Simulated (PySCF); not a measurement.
C₂H₆F₂Si, SMILES FC(F)[SiH2]C. Atoms are numbered in the order given.

```xyz
11

C      0.9619     1.7562     0.0000
Si    -0.7061     0.8989     0.0000
C     -0.3725    -0.9970     0.0000
F      0.3722    -1.3163    -1.1086
F      0.3722    -1.3163     1.1086
H      1.5361     1.4591     0.8913
H      0.8563     2.8520     0.0000
H      1.5361     1.4591    -0.8913
H     -1.5073     1.2179    -1.2163
H     -1.5073     1.2179     1.2163
H     -1.2647    -1.6510     0.0000
```

Geometry optimised at B3LYP-D3(BJ)/def2-SVP. One conformer was computed; it need not be the lowest.

Level of theory: PySCF with B3LYP/def2-TZVP.

ESP charges are fitted to the potential on shells at 1.4 to 2.0 van der Waals radii. Atomic charges (e):

```
atom    IAO  Mulliken  Löwdin  meta-Löwdin  ESP fit
----  -----  --------  ------  -----------  -------
C1    -0.71     -0.47   -0.46        -0.58    -0.56
Si2    0.81      0.30    0.32         0.65     0.47
C3     0.19      0.24   -0.54         0.24     0.06
F4    -0.32     -0.22    0.11        -0.31    -0.17
F5    -0.32     -0.22    0.11        -0.31    -0.17
H6     0.16      0.14    0.13         0.13     0.16
H7     0.16      0.13    0.13         0.13     0.15
H8     0.16      0.14    0.13         0.13     0.16
H9    -0.14     -0.05   -0.03        -0.10    -0.11
H10   -0.14     -0.05   -0.03        -0.10    -0.11
H11    0.14      0.07    0.11         0.11     0.12
```

Problem. Give the Mayer and Wiberg (Löwdin basis) orders of the bonds. (The exact figures need the calculation; the answer reports its results.)

Solution. 
```json
[
 {"bond": "C1–Si2", "Mayer": "1.00", "Wiberg": "1.24"},
 {"bond": "Si2–C3", "Mayer": "0.92", "Wiberg": "1.05"},
 {"bond": "C3–F4", "Mayer": "1.01", "Wiberg": "1.70"},
 {"bond": "C3–F5", "Mayer": "1.01", "Wiberg": "1.70"},
 {"bond": "C1–H6", "Mayer": "0.95", "Wiberg": "0.90"},
 {"bond": "C1–H7", "Mayer": "0.95", "Wiberg": "0.90"},
 {"bond": "C1–H8", "Mayer": "0.95", "Wiberg": "0.90"},
 {"bond": "Si2–H9", "Mayer": "0.94", "Wiberg": "0.92"},
 {"bond": "Si2–H10", "Mayer": "0.94", "Wiberg": "0.92"},
 {"bond": "C3–H11", "Mayer": "0.95", "Wiberg": "0.90"}
]
```
